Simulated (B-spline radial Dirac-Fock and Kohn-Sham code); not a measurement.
X-ray scattering factor of Rf⁸⁰⁺

System: rutherfordium as Rf⁸⁰⁺ in the configuration [Ar] 3d6 (predicted ground configuration).

Level of theory: Dirac-Fock orbitals of the configuration average with a finite nucleus; a B-spline atomic structure program. f₀ is the Fourier transform of the spherical electron density, S the Waller-Hartree incoherent function, and s = sin θ/λ. The electron scattering factor follows from the Mott-Bethe formula f_e = 0.023934 Å⁻¹·(Z − f₀)/s².

```
s (Å⁻¹)      f₀       S  f_e (Å)
      0  24.000   0.000        –
   0.05  23.996   0.004  765.931
    0.1  23.982   0.017  191.515
   0.15  23.960   0.038   85.142
    0.2  23.928   0.067   47.911
   0.25  23.888   0.104   30.678
    0.3  23.839   0.149   21.318
   0.35  23.781   0.203   15.673
    0.4  23.715   0.264   12.010
   0.45  23.640   0.334    9.498
    0.5  23.556   0.410    7.701
    0.6  23.365   0.586    5.361
    0.7  23.141   0.790    3.950
    0.8  22.887   1.021    3.033
    0.9  22.604   1.277    2.405
      1  22.293   1.555    1.956
    1.1  21.957   1.854    1.623
    1.2  21.597   2.171    1.370
    1.4  20.815   2.853    1.016
    1.6  19.964   3.581    0.786
    1.8  19.062   4.340    0.627
      2  18.125   5.114    0.514
    2.5  15.743   7.034    0.338
      3  13.474   8.824    0.241
    3.5  11.473  10.422    0.181
      4   9.812  11.815    0.141
      5   7.500  14.064    0.092
      6   6.192  15.764    0.065
```

f₀ starts at the number of electrons, 24, and has fallen to half at s ≈ 3.37 Å⁻¹. The sum of ⟨r²⟩ over the electrons is 0.2441 bohr². For an ion f_e diverges as s goes to zero, because of the net charge.

Values without a named source are computed, but for edge energies of neutral atoms, which are taken from tables.
